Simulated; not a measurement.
Coupled-cluster diagnostics for `Sc1ccc(-c2ccc(-c3ccc(S)o3)o2)o1`.

Geometry of the singlet (PBE-D4/def2-SVP):

```xyz
25

S     2.0322   -2.0093   -5.5139
C     1.9725   -1.6935   -3.7941
C     2.7461   -2.1785   -2.7550
C     2.1491   -1.7070   -1.5476
C     1.0515   -0.9493   -1.9303
C     0.0762   -0.1923   -1.1998
C    -1.0042    0.5824   -1.6005
C    -1.6082    1.0743   -0.4103
C    -0.8602    0.5700    0.6453
C    -0.9783    0.7014    2.0690
C    -0.2323    0.2153    3.1334
C    -0.8449    0.7305    4.3147
C    -1.9277    1.4859    3.9020
S    -3.1978    2.2688    4.8155
O    -2.0198    1.4600    2.5308
O     0.1681   -0.1987    0.1670
O     0.9292   -0.9524   -3.2940
H     2.1096   -0.7051   -5.9210
H     3.6451   -2.7940   -2.8634
H     2.4830   -1.8784   -0.5194
H    -1.3110    0.7609   -2.6358
H    -2.4877    1.7189   -0.3172
H     0.6555   -0.4202    3.0571
H    -0.5313    0.5811    5.3531
H    -3.0146    3.5290    4.3146
```

Correlated methods freeze 25 core orbitals.

Q: Estimate the CCSD(T) correlation energy, the shares of MP2 and (T), T1 and the reference's ⟨S²⟩ for: charge 0, singlet, own geometry in def2-SVP; and the rough time on 2 threads of AMD EPYC 7R13 on a shared host and a share (18 GiB) of an NVIDIA H100 80GB HBM3.

A: 
```json
{"state": "charge 0, singlet, own geometry", "basis": "def2-SVP", "correlation (eV)": "-69.034", "MP2 share (%)": "93.1", "(T) share (%)": "4.2", "T1": "0.014", "⟨S²⟩ (pure)": "0.00 (0.00)", "wall time": "25 s", "remarks": "restricted SCF unstable"}
```
Customary marks for T1 are 0.02 (closed shells), 0.045 (open shells) and about 0.05 (3d metals). T1 stays under 0.02 throughout.
